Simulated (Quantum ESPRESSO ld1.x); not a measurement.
All-electron atom: the californium ion Cf38+ in [Kr] 4d10 4f14.

Method: scalar-relativistic Kohn-Sham, revPBE, spin-unpolarised, spherical densities, point nucleus; computed with ld1.x of Quantum ESPRESSO 7.5.

Energy parts (Ry):
total: -64425.680
kinetic: 78517.048
electron-nucleus: -159616.514
Hartree: 17634.437
exchange-correlation: -960.650

Orbitals (lengths in bohr, moments of r in powers of bohr; <r^-3> diverges for s and p1/2):
| orbital | occ. | eigenvalue (Ry) | <r> | <r^-3> | <r^4> |
|---|---|---|---|---|---|
| 1s | 2 | -10080.7 | 0.01236 | - | 1.377e-07 |
| 2s | 2 | -2008.44 | 0.05187 | - | 0.00001824 |
| 2p | 6 | -1643.48 | 0.04933 | 62610 | 0.00001789 |
| 3s | 2 | -585.171 | 0.1339 | - | 0.0006377 |
| 3p | 6 | -485.305 | 0.1397 | 15650 | 0.0008023 |
| 3d | 10 | -408.137 | 0.1274 | 1635 | 0.0006219 |
| 4s | 2 | -218.993 | 0.2854 | - | 0.01193 |
| 4p | 6 | -185.971 | 0.3086 | 4397 | 0.01672 |
| 4d | 10 | -156.215 | 0.3160 | 431.0 | 0.01956 |
| 4f | 14 | -126.186 | 0.3013 | 101.6 | 0.01796 |
| 5s | 0 | -109.896 | 0.5355 | - | 0.1375 |
| 5p | 0 | -97.2398 | 0.5803 | 1541 | 0.1914 |

The highest occupied level is 4f at -1716.9 eV. Summed over all electrons, <r^2> = 3.826 bohr^2, which gives a Langevin (diamagnetic) susceptibility term of -3.03 x 10^-6 cm^3/mol.

Run on one thread of a shared host, so times are rough (Intel(R) Xeon(R) Processor @ 2.60GHz): 0.7 s of CPU time, 0.79 s wall, 25 iterations on 2149 mesh points.
